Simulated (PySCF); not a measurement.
Compound: C7H12O.
SMILES with atom numbers: `[CH3:1][CH2:2][C@@:3]12[CH2:4][C@@H:5]1[C@@H:6]2[O:7][CH3:8]` (hydrogens: H9, H10, H11 on C1; H12, H13 on C2; H14, H15 on C4; H16 on C5; H17 on C6; H18, H19, H20 on C8)

Vertical excitations from PySCF (density fitting, frozen core in the response, grid level 2 and gas phase unless stated; continuum runs use non-equilibrium linear response for the excitations) on a GFN2-xTB geometry. Reference run:

```tsv
settings	S1, eV (f)	S2, eV (f)	S3, eV (f)	S4, eV (f)	S5, eV (f)	S6, eV (f)	T1, eV (Tamm–Dancoff)	mean α (au)
PBE0/def2-SVPD, full TDDFT, 6 singlets	6.80 (0.015)	7.13 (0.008)	7.28 (0.050)	7.45 (0.027)	7.51 (0.028)	7.68 (0.002)	6.68	83.9
```

**Question.** What do these settings give: HSE06/MINI, IEF-PCM dimethylsulfoxide, damping 0.2 at the start, DIIS from the seventh cycle, start guess huckel, TDA, 25 singlets?

**Answer.** 
```csv
settings,"S1, eV (f)","S2, eV (f)","S3, eV (f)","S4, eV (f)","S5, eV (f)","S6, eV (f)","T1, eV (Tamm–Dancoff)",mean α (au)
"HSE06/MINI, IEF-PCM dimethylsulfoxide, damping 0.2 at the start, DIIS from the seventh cycle, start guess huckel, TDA, 25 singlets",7.95 (0.021),9.14 (0.070),10.17 (0.004),10.30 (0.249),10.82 (0.033),10.85 (0.061),7.34,61.5
```

S1 moves by +1.15 eV; functional, basis, environment and response scheme change together, so the shift can't be laid on one. States are counted by energy in each run and needn't keep their character from row to row.

**Question.** Which orbital pairs make up S1 in each run, and how does it sit against the orbital gap?

**Answer.** 
```
                                                                                                                          settings  S1 configurations (weight)  S1 (eV)  orbital gap (eV)  S1 − gap (eV)
                                                                                            PBE0/def2-SVPD, full TDDFT, 6 singlets                    H→L 0.95     6.80              7.80          -1.00
HSE06/MINI, IEF-PCM dimethylsulfoxide, damping 0.2 at the start, DIIS from the seventh cycle, start guess huckel, TDA, 25 singlets                    H→L 0.96     7.95              8.59          -0.64
```

The species at its GFN2-xTB geometry (one conformer only).

Shape of the structure used: `[CH3:1][CH2:2][C@@:3]12[CH2:4][C@@H:5]1[C@@H:6]2[O:7][CH3:8]`: C1–C2–C3–C4 95°, C5–C6–O7–C8 -144°.

Run times: of two timed runs behind this (inputs of 20 atoms), the shorter took 21 s of wall time and the longer 54 s, on one thread of Arm Neoverse V1 or Arm Neoverse V2. Of these: TDDFT PBE0/def2-SVPD, 54 s. The hosts were shared with other jobs, which can slow a run.
